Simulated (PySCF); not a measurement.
# Exercise with solution: oscillator strength and radiative lifetime

B(H)(Cl)2(NH3) (BCl2H4N), SMILES B(Cl)Cl.N (of its parts, which are bonded in the computed structure), neutral, multiplicity 1.

The structure is a stationary point at B3LYP-D3(BJ)/def2-SVP.

PySCF with TDDFT-CAM-B3LYP/def2-SVPD puts the first singlet state with f over 0.02 at 6.78 eV (vertical), with the transition dipole (0.226, 0.371, 0.000) in atomic units.

Task: Find the oscillator strength, the wavelength and the radiative lifetime that this transition would have in vacuum if emission retraced absorption.

Result: 
|μ|² = 0.1887 au, so |μ| = 1.10 D. ΔE = 6.78/27.211 = 0.2492 hartree. f = (2/3) ΔE |μ|² = 0.031 (the program prints 0.031).
λ = 1239.84/6.78 = 183 nm; ν = 54684 cm⁻¹.
Einstein's coefficient A = 0.6670 ν² f s⁻¹ (ν in cm⁻¹) = 6.3e7 s⁻¹, so τ = 1/A = 16 ns. This state is S1. The figure is the radiative limit of this one transition; relaxation, internal conversion, crossing to triplets and a medium change what is measured.
